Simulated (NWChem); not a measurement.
```tsv
	SMILES	formula	geometry optimised at
A	F[SiH](F)Br	SiHBrF2	B3LYP/6-31G* (spherical d)
B	Br[Se]I	SeIBr	PBE0/def2-SVP
C	[Cl][Sr][Br]	SrBrCl	PBE0/def2-SVP
D	[F][SnH2][Br]	SnH2BrF	PBE0/def2-SVP
```

**Question.** Rank by dipole moment, lowest first, as NWChem gives it at M06/def2-SVP; def2 core potentials past Kr.

**Answer.** B (0.70 D), A (1.36 D), D (3.01 D), C (3.59 D)
